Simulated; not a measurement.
# Cost against result

The pair of Ag⁺ (SMILES [Ag+], atom 1) and CS2 (SMILES S=C=S, atoms 2–4), both closed shells, in one local arrangement (a lower one may exist), relaxed at PBE0-D4/def2-TZVP:

```
atom    x (Å)    y (Å)    z (Å)
 Ag1  -0.0501  -0.1576  -2.3536
  S2   0.3728   1.2086   1.7412
  C3   0.0298   0.0952   0.7658
  S4  -0.3525  -1.1462  -0.1534
```

Interaction energies are counterpoise-corrected; the time is that of the whole pair.

Computed with an electronic-structure code (basis: as named in each row); correlated methods freeze the cores. Filled d shells of the heavier atoms are correlated. Core potentials replace the inner electrons of the atoms past krypton. B3LYP uses VWN-RPA correlation. Extrapolation: Hartree–Fock as exp(−7.88 √X), correlation as X^−2.97.

Times are rough, for one single point on 4 threads of a shared host (Arm Neoverse N1).

The estimate by CCSD(T) at an estimated basis limit (MP2 extrapolated from triple and quadruple zeta, plus CCSD(T) − MP2 in triple zeta) is -132.1 kJ/mol.

```json
{"method": "SPW92", "basis": "def2-SVP", "time (s)": "under 1", "interaction energy (kJ/mol)": "-192.8", "method less estimate": "-60.7"}
{"method": "PBE-D4", "basis": "def2-SVP", "time (s)": "under 1", "interaction energy (kJ/mol)": "-149.8", "method less estimate": "-17.7"}
{"method": "PBE0-D4", "basis": "def2-SVP", "time (s)": "2", "interaction energy (kJ/mol)": "-127.0", "method less estimate": "5.1"}
{"method": "CCSD(T)", "basis": "def2-SVP", "time (s)": "2", "interaction energy (kJ/mol)": "-94.4", "method less estimate": "37.6"}
{"method": "PBE-D4", "basis": "def2-TZVPPD", "time (s)": "3", "interaction energy (kJ/mol)": "-161.2", "method less estimate": "-29.1"}
{"method": "revPBE-D4", "basis": "def2-TZVPPD", "time (s)": "3", "interaction energy (kJ/mol)": "-148.0", "method less estimate": "-16.0"}
{"method": "BLYP-D4", "basis": "def2-TZVPPD", "time (s)": "3", "interaction energy (kJ/mol)": "-158.9", "method less estimate": "-26.8"}
{"method": "PBE0-D4", "basis": "def2-TZVPPD", "time (s)": "4", "interaction energy (kJ/mol)": "-139.3", "method less estimate": "-7.2"}
{"method": "HSE06-D4", "basis": "def2-TZVPPD", "time (s)": "4", "interaction energy (kJ/mol)": "-139.2", "method less estimate": "-7.2"}
{"method": "B3LYP-D4", "basis": "def2-TZVPPD", "time (s)": "4", "interaction energy (kJ/mol)": "-142.7", "method less estimate": "-10.7"}
{"method": "r2SCAN-D4", "basis": "def2-TZVPPD", "time (s)": "6", "interaction energy (kJ/mol)": "-153.4", "method less estimate": "-21.3"}
{"method": "B2PLYP", "basis": "def2-TZVPPD", "time (s)": "7", "interaction energy (kJ/mol)": "-126.2", "method less estimate": "5.9"}
{"method": "wB97M-V", "basis": "def2-SVP", "time (s)": "8", "interaction energy (kJ/mol)": "-117.3", "method less estimate": "14.8"}
{"method": "B97M-V", "basis": "def2-TZVPPD", "time (s)": "11", "interaction energy (kJ/mol)": "-141.2", "method less estimate": "-9.1"}
{"method": "wB97X-V", "basis": "def2-TZVPPD", "time (s)": "11", "interaction energy (kJ/mol)": "-125.8", "method less estimate": "6.2"}
{"method": "wB97M-V", "basis": "def2-TZVPPD", "time (s)": "13", "interaction energy (kJ/mol)": "-126.6", "method less estimate": "5.4"}
{"method": "MP2", "basis": "def2-QZVPPD", "time (s)": "14", "interaction energy (kJ/mol)": "-136.2", "method less estimate": "-4.1"}
{"method": "CCSD(T)", "basis": "def2-TZVPPD", "time (s)": "43", "interaction energy (kJ/mol)": "-112.5", "method less estimate": "19.6"}
```

No T1 diagnostic of these runs exceeds 0.021.
